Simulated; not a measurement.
Ac II, configuration [Rn] 6d(3/2: 0, 5/2: 0) 7s2. Method: Dirac Kohn-Sham, PBEsol, spin-unpolarised, spherical densities, finite nucleus; Fermi nuclear charge, rms radius 5.6697 fm; computed with a radial shooting solver on a logarithmic mesh with Libxc functionals.

Radial electron density D(r) = 4 pi r^2 rho(r):

r (bohr),D(r) (e/bohr)
0.001715,38.59
0.002013,46.71
0.002343,55.52
0.00275,65.88
0.003227,77.21
0.003787,89.17
0.004444,101.2
0.005215,112.7
0.006071,122.3
0.007124,130.1
0.00836,134.7
0.009811,135.5
0.01151,132.8
0.01351,127.7
0.01573,122.5
0.01846,119.4
0.02166,121.5
0.02542,130.2
0.02983,144.4
0.03473,159.0
0.04075,169.4
0.04782,169.4
0.05612,158.9
0.06586,144.5
0.07728,137.1
0.08997,142.6
0.1056,156.8
0.1239,164.4
0.1454,152.5
0.1706,125.1
0.2002,102.5
0.2331,100.1
0.2735,111.5
0.321,115.5
0.3767,99.14
0.4421,71.03
0.5146,49.33
0.6039,38.67
0.7087,34.63
0.8317,29.48
0.976,21.97
1.145,15.16
1.333,11.03
1.565,8.436
1.836,6.299
2.155,4.233
2.529,2.582
2.968,1.583
3.455,1.086
4.054,0.7517
4.758,0.4592
5.583,0.2208
6.552,0.07998
7.689,0.02109
8.951,0.004210
10.5,0.0005088

D(r) has 4 maxima, at r = 0.00935, 0.0441, 0.123, 0.308 bohr, and minima at 0.0189, 0.0779, 0.220 bohr, inside which lie 2.05, 10.92, 30.19 electrons.

Cost: the calculation behind this needed 0.18 s (wall time) on one thread (processor not recorded).
